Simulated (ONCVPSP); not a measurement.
**Ra (Z = 88): ONCV pseudisation with PBE, scalar-relativistic reference atom.**

ONCVPSP 4.0.1 was run on this input:

```
# ATOM AND REFERENCE CONFIGURATION
# atsym  z   nc   nv     iexc    psfile
  Ra 88.00   13    3        4      upf
#
#   n    l    f
    1    0    2.00
    2    0    2.00
    2    1    6.00
    3    0    2.00
    3    1    6.00
    3    2   10.00
    4    0    2.00
    4    1    6.00
    4    2   10.00
    4    3   14.00
    5    0    2.00
    5    1    6.00
    5    2   10.00
    6    0    2.00
    6    1    6.00
    7    0    2.00
#
# PSEUDOPOTENTIAL AND OPTIMIZATION
# lmax
    2
#
#   l,   rc,      ep,       ncon, nbas, qcut
    0    3.00    0.00    4    7    4.00
    1    3.30    0.00    4    7    5.20
    2    3.40    0.30    4    9    2.90
#
# LOCAL POTENTIAL
# lloc, lpopt,  rc(5),   dvloc0
    4    4    2.85    2.00
#
# VANDERBILT-KLEINMAN-BYLANDER PROJECTORs
# l, nproj, debl
    0    2    4.00
    1    3    3.80
    2    2    0.60
#
# MODEL CORE CHARGE
# icmod, fcfact, rcfact
    3    4.75    1.15
#
# LOG DERIVATIVE ANALYSIS
# epsh1, epsh2, depsh
   -3.00    5.00    0.02
#
# OUTPUT GRID
# rlmax, drl
    6.00    0.01
#
# TEST CONFIGURATIONS
# ncnf
    4
# nvcnf
#   n    l    f
    3
    6    0    2.00
    6    1    6.00
    7    0    1.00
#
    3
    6    0    2.00
    6    1    6.00
    7    0    0.00
#
    3
    6    0    2.00
    6    1    6.00
    7    0    1.50
#
    4
    6    0    2.00
    6    1    6.00
    7    0    1.50
    6    2    0.50
#
```

Command:

```bash
oncvpsp.x < Ra.dat > Ra.out
```

Output (shortened: citation, most of the input echo, consistency checks and plot data are left out):

```
ONCVPSP  (Optimized Norm-Conservinng Vanderbilt PSeudopotential)
scalar-relativistic version 4.0.1

#   n    l    f        energy (Ha)
    1    0    2.00    -3.8309009E+03
    2    0    2.00    -7.0402255E+02
    2    1    6.00    -5.9288558E+02
    3    0    2.00    -1.7463542E+02
    3    1    6.00    -1.4342973E+02
    3    2   10.00    -1.1457413E+02
    4    0    2.00    -4.2846105E+01
    4    1    6.00    -3.2640982E+01
    4    2   10.00    -2.1766859E+01
    4    3   14.00    -1.0014265E+01
    5    0    2.00    -8.9099918E+00
    5    1    6.00    -5.8659073E+00
    5    2   10.00    -2.5431269E+00
    6    0    2.00    -1.2849717E+00
    6    1    6.00    -6.0928112E-01
    7    0    2.00    -1.2059893E-01

Reference configufation results
  iterations    23
  all-electron total energy (Ha)   -2.49743103D+04

Begin loop to  construct optimized pseudo wave functions
and semi-local pseudopoentials for all angular momenta

Calculating optimized projector #   1

 for l=   0

    Fraction of norm inside rc  0.980410
    Optimizing pswf for qcut=   4.00 a_B^-1,  ecut=   8.00 Ha
    Residual kinetic energy error=  2.57D-06 Ha

    Energy error per electron        Cutoff
         Ha          eV             Ha
         0.01000     0.27211        1.82
         0.00100     0.02721        4.92
         0.00010     0.00272        6.36
         0.00001     0.00027        7.37

Calculating optimized projector #   2

 for l=   0

    Fraction of norm inside rc  0.112579
    Optimizing pswf for qcut=   4.00 a_B^-1,  ecut=   8.00 Ha
    Residual kinetic energy error=  1.01D-05 Ha

    Energy error per electron        Cutoff
         Ha          eV             Ha
         0.01000     0.27211        1.57
         0.00100     0.02721        4.91
         0.00010     0.00272        6.63
         0.00001     0.00027        8.03

   Wellstate for l =  1  n = 10
     eigenvalue =   3.1907
     asymptotic potential =   3.6907
     half-point radius =  5.5120

   Wellstate for l =  1  n = 12
     eigenvalue =   6.9907
     asymptotic potential =   7.4907
     half-point radius =  5.2449

Calculating optimized projector #   1

 for l=   1

    Fraction of norm inside rc  0.937608
    Optimizing pswf for qcut=   5.21 a_B^-1,  ecut=  13.55 Ha
    Residual kinetic energy error=  1.28D-08 Ha

    Energy error per electron        Cutoff
         Ha          eV             Ha
         0.01000     0.27211        2.57
         0.00100     0.02721        4.78
         0.00010     0.00272        8.03
         0.00001     0.00027        9.80

Calculating optimized projector #   2

 for l=   1

    Fraction of norm inside rc  0.167211
    Optimizing pswf for qcut=   5.21 a_B^-1,  ecut=  13.55 Ha
    Residual kinetic energy error=  8.81D-06 Ha

    Energy error per electron        Cutoff
         Ha          eV             Ha
         0.01000     0.27211        6.85
         0.00100     0.02721        9.39
         0.00010     0.00272       11.73
         0.00001     0.00027       14.52

Calculating optimized projector #   3

 for l=   1

    Fraction of norm inside rc  0.130068
    Optimizing pswf for qcut=   5.21 a_B^-1,  ecut=  13.55 Ha
    Residual kinetic energy error=  1.79D-04 Ha

    Energy error per electron        Cutoff
         Ha          eV             Ha
         0.01000     0.27211       11.41
         0.00100     0.02721       12.96
         0.00010     0.00272       20.12
         0.00001     0.00027       31.19

WARNING wellstate: moderately localized bound state found for n= 6 l=  2
WARNING scattering state with energy  0.05000000
WARNING will be used for the first projector

   Wellstate for l =  2  n =  7
     eigenvalue =   0.0500
     asymptotic potential =   0.5500
     half-point radius = 25.1176

   Wellstate for l =  2  n =  8
     eigenvalue =   0.6500
     asymptotic potential =   1.1500
     half-point radius =  8.3397

Calculating optimized projector #   1

 for l=   2

    Fraction of norm inside rc  0.100383
    Optimizing pswf for qcut=   2.90 a_B^-1,  ecut=   4.21 Ha
    Residual kinetic energy error=  1.57D-05 Ha

    Energy error per electron        Cutoff
         Ha          eV             Ha
         0.01000     0.27211        1.58
         0.00100     0.02721        2.66
         0.00010     0.00272        3.58
         0.00001     0.00027        4.42

Calculating optimized projector #   2

 for l=   2

    Fraction of norm inside rc  0.145872
    Optimizing pswf for qcut=   2.90 a_B^-1,  ecut=   4.21 Ha
    Residual kinetic energy error=  2.37D-04 Ha

    Energy error per electron        Cutoff
         Ha          eV             Ha
         0.01000     0.27211        2.66
         0.00100     0.02721        3.62
         0.00010     0.00272        4.52
         0.00001     0.00027        7.66

Construct Vanderbilt / Kleinmman-Bylander projectors

B matrix Hermiticity error, ll=   0
   1   2    8.1213E-05

  Orthonormal projector coefficients -1.7719E+00 -4.4852E-01

B matrix Hermiticity error, ll=   1
   1   2   -2.6227E-04
   1   3   -5.5259E-04
   2   3   -2.0145E-04

  Orthonormal projector coefficients  1.9574E+00 -1.4670E+00 -2.1216E-01

B matrix Hermiticity error, ll=   2
   1   2    1.1326E-05

  Orthonormal projector coefficients -1.2748E+00 -6.3068E-01

Model core correction analysis
  based on d2Exc/dn_idn_j

d2excae - all-electron derivatives

   -2.335909D-02   -1.855409D-02   -1.455308D-03
   -1.855395D-02   -2.065963D-02   -3.320317D-03
   -1.454799D-03   -3.318882D-03   -2.393811D-02

d2excps - pseudofunction derivatives with no core correction

   -3.795803D-02   -2.325964D-02   -2.845620D-03
   -2.326067D-02   -2.277685D-02   -3.787308D-03
   -2.845966D-03   -3.785859D-03   -2.410862D-02

rms 2nd derivative error    5.438961E-03

rmatch, rhocmatch    1.4746    1.9759

Teter function model core charge with specified parameters

d2excps - pseudofunction derivatives with core correction

   -2.529133D-02   -1.911228D-02   -1.750028D-03
   -1.911212D-02   -2.117902D-02   -3.440068D-03
   -1.749529D-03   -3.438600D-03   -2.401086D-02

rms 2nd derivative error    7.328887E-04

Pseudoatom total energy  -24.615127

Diagnostic tests using Vanderbilt-Kleinman-Bylander pseudopotentials
  1 or more projectors used as specified by nproj input data

   l    rcore       rmatch      e in        delta e   norm test  slope test

   0   3.0049611   3.0961983  -1.2849717   0.0000001   1.0001669   1.0001584
   0   3.0049611   3.0961983  -0.1205989   0.0000003   1.0000107   1.0000084

   1   3.3067895   3.4071908  -0.6092811   0.0000004   1.0000236   1.0000237
   1   3.3067895   3.4071908   3.1907189   0.0000481   1.0001659   1.0001659
   1   3.3067895   3.4071908   6.9907189   0.0001508   1.0000611   1.0000611

   2   3.4071908   3.5106405   0.0500000  -0.0000006   1.0000401   1.0000401
   2   3.4071908   3.5106405   0.6500000  -0.0000004   1.0001377   1.0001377

 Testing for bound ghosts
   n   l    E NL Schr. Eq   E Basis Diag.   E Cutoff

   1   0       -1.284972       -1.284971     21.20
   2   0       -0.120599       -0.113579     21.20

   2   1       -0.609281       -0.609279     27.85

   3   2       -0.048213       -0.045311     38.23

 Testing for highly-localized positive-energy ghosts
       l    <radius>/rc     E Basis Diag.   E Cutoff

Test configuration 0

   n   l     f        eae           eps        diff
   1   0  2.0000-3830.90094581
   2   0  2.0000 -704.02254607
   2   1  6.0000 -592.88558064
   3   0  2.0000 -174.63541542
   3   1  6.0000 -143.42973143
   3   2 10.0000 -114.57413411
   4   0  2.0000  -42.84610549
   4   1  6.0000  -32.64098220
   4   2 10.0000  -21.76685889
   4   3 14.0000  -10.01426514
   5   0  2.0000   -8.90999178
   5   1  6.0000   -5.86590726
   5   2 10.0000   -2.54312686
   6   0  2.0000   -1.28497173   -1.28497167    6.20D-08
   6   1  6.0000   -0.60928112   -0.60928072    4.00D-07
   7   0  2.0000   -0.12059893   -0.12059859    3.33D-07

    Total energies and differences
      AE_ref= -2.49743103D+04  AE_tst= -2.49743103D+04  dif=  0.00D+00
      PS_ref= -2.46151274D+01  PS_tst= -2.46151274D+01  dif= -7.11D-15
      PSP excitation error=  7.11D-15

Test configuration 1

   n   l     f        eae           eps        diff
   1   0  2.0000-3831.11208771
   2   0  2.0000 -704.23353264
   2   1  6.0000 -593.09655715
   3   0  2.0000 -174.84636500
   3   1  6.0000 -143.64067711
   3   2 10.0000 -114.78508317
   4   0  2.0000  -43.05696922
   4   1  6.0000  -32.85182607
   4   2 10.0000  -21.97768594
   4   3 14.0000  -10.22508493
   5   0  2.0000   -9.12050053
   5   1  6.0000   -6.07626928
   5   2 10.0000   -2.75315950
   6   0  2.0000   -1.49371631   -1.49425399   -5.38D-04
   6   1  6.0000   -0.81570177   -0.81566824    3.35D-05
   7   0  1.0000   -0.28321674   -0.28321738   -6.45D-07

    Total energies and differences
      AE_ref= -2.49743103D+04  AE_tst= -2.49741101D+04  dif=  2.00D-01
      PS_ref= -2.46151274D+01  PS_tst= -2.44149635D+01  dif=  2.00D-01
      PSP excitation error= -3.52D-05

Test configuration 2

   n   l     f        eae           eps        diff
   1   0  2.0000-3831.35967005
   2   0  2.0000 -704.48080411
   2   1  6.0000 -593.34380972
   3   0  2.0000 -175.09355671
   3   1  6.0000 -143.88786117
   3   2 10.0000 -115.03227425
   4   0  2.0000  -43.30398702
   4   1  6.0000  -33.09880451
   4   2 10.0000  -22.22463120
   4   3 14.0000  -10.47201574
   5   0  2.0000   -9.36681515
   5   1  6.0000   -6.32229822
   5   2 10.0000   -2.99855427
   6   0  2.0000   -1.73618819   -1.73771199   -1.52D-03
   6   1  6.0000   -1.05320931   -1.05307888    1.30D-04

    Total energies and differences
      AE_ref= -2.49743103D+04  AE_tst= -2.49737372D+04  dif=  5.73D-01
      PS_ref= -2.46151274D+01  PS_tst= -2.40420212D+01  dif=  5.73D-01
      PSP excitation error= -8.93D-05

Test configuration 3

   n   l     f        eae           eps        diff
   1   0  2.0000-3831.00144089
   2   0  2.0000 -704.12298099
   2   1  6.0000 -592.98601152
   3   0  2.0000 -174.73583655
   3   1  6.0000 -143.53015106
   3   2 10.0000 -114.67455501
   4   0  2.0000  -42.94649373
   4   1  6.0000  -32.74136276
   4   2 10.0000  -21.86723292
   4   3 14.0000  -10.11463637
   5   0  2.0000   -9.01024266
   5   1  6.0000   -5.96610098
   5   2 10.0000   -2.64319147
   6   0  2.0000   -1.38455332   -1.38476582   -2.12D-04
   6   1  6.0000   -0.70798001   -0.70796663    1.34D-05
   7   0  1.5000   -0.19930253   -0.19930382   -1.29D-06

    Total energies and differences
      AE_ref= -2.49743103D+04  AE_tst= -2.49742305D+04  dif=  7.97D-02
      PS_ref= -2.46151274D+01  PS_tst= -2.45353896D+01  dif=  7.97D-02
      PSP excitation error= -1.40D-05

Test configuration 4

   n   l     f        eae           eps        diff
   1   0  2.0000-3830.89235845
   2   0  2.0000 -704.01331080
   2   1  6.0000 -592.87635686
   3   0  2.0000 -174.62623597
   3   1  6.0000 -143.42055496
   3   2 10.0000 -114.56491093
   4   0  2.0000  -42.83697806
   4   1  6.0000  -32.63184961
   4   2 10.0000  -21.75770941
   4   3 14.0000  -10.00511820
   5   0  2.0000   -8.90082444
   5   1  6.0000   -5.85671242
   5   2 10.0000   -2.53372178
   6   0  2.0000   -1.27535050   -1.27656722   -1.22D-03
   6   1  6.0000   -0.60096356   -0.60113398   -1.70D-04
   7   0  1.5000   -0.11717150   -0.11723688   -6.54D-05
   6   2  0.5000   -0.04423850   -0.04413394    1.05D-04

    Total energies and differences
      AE_ref= -2.49743103D+04  AE_tst= -2.49742740D+04  dif=  3.63D-02
      PS_ref= -2.46151274D+01  PS_tst= -2.45787438D+01  dif=  3.64D-02
      PSP excitation error= -9.73D-05
```

The run took about 7.5 s on one core of a shared server CPU.
